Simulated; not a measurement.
All-electron atom: Au4+ in [Kr] 4d10 4f14 5s2 5p5.5 5d7 6d0.5 (fractional occupations, a model configuration).

Method: Dirac Kohn-Sham, PBEsol, spin-unpolarised, spherical densities, point nucleus; open shells fill j = l - 1/2 first; computed with a radial shooting solver on a logarithmic mesh with Libxc functionals.

Energy parts (hartree):
| part | energy |
|---|---|
| total | -19037.1801 |
| kinetic | 21878.9442 |
| electron-nucleus | -47809.4268 |
| Hartree | 7251.3998 |
| exchange-correlation | -358.0973 |

Orbitals (lengths in bohr, moments of r in powers of bohr; r(90%) holds 90 % of the orbital's charge):
orbital  occ.  eigenvalue (hartree)      <r>  r(90%)  small-component weight
1s1/2       2             -2965.191  0.01686  0.0308                9.00e-02
2s1/2       2             -524.5313  0.07046   0.110                2.06e-02
2p1/2       2             -503.0530  0.05799  0.0967                2.07e-02
2p3/2       4             -435.6205  0.06654   0.108                1.84e-02
3s1/2       2             -125.4161   0.1833   0.270                6.89e-03
3p1/2       2             -115.7702   0.1736   0.262                6.83e-03
3p3/2       4             -100.8906   0.1893   0.283                6.16e-03
3d3/2       4             -84.89196   0.1648   0.256                6.05e-03
3d5/2       6             -81.69347   0.1696   0.263                5.87e-03
4s1/2       2             -28.87869   0.4069   0.584                2.33e-03
4p1/2       2             -24.76797   0.4094   0.595                2.24e-03
4p3/2       4             -21.19551   0.4435   0.643                1.98e-03
4d3/2       4             -14.47445   0.4519   0.675                1.78e-03
4d5/2       6             -13.80904   0.4631   0.691                1.72e-03
4f5/2       6              -5.18430   0.4939   0.793                1.34e-03
4f7/2       8              -5.04378   0.5008   0.804                1.32e-03
5s1/2       2              -6.06162   0.9192    1.31                5.99e-04
5p1/2       2              -4.70985   0.9870    1.42                5.18e-04
5p3/2     3.5              -4.07535    1.075    1.55                4.44e-04
5d3/2       4              -2.20219    1.339    1.99                2.86e-04
5d5/2       3              -2.12549    1.375    2.05                2.71e-04
5f5/2       0              -0.73153    2.912    4.45                5.63e-05
5f7/2       0              -0.72885    2.932    4.48                5.56e-05
6s1/2       0              -1.71880    2.122    3.01                1.31e-04
6p1/2       0              -1.37309    2.403    3.43                1.04e-04
6p3/2       0              -1.26732    2.587    3.68                9.23e-05
6d3/2     0.5              -0.83256    3.429    4.88                5.80e-05
6d5/2       0              -0.81975    3.486    4.96                5.68e-05
7d3/2       0              -0.46499    6.086    8.51                2.88e-05

The highest occupied level is 6d3/2 at -22.655 eV. The configuration is held as typed, so some empty levels lie below it. Summed over all electrons, <r^2> = 38.88 bohr^2, which gives a Langevin (diamagnetic) susceptibility term of -30.8 x 10^-6 cm^3/mol. The density falls to 0.001 e/bohr^3 at r = 3.79 bohr.

The calculation behind this took 0.2 s on one thread (processor not recorded).
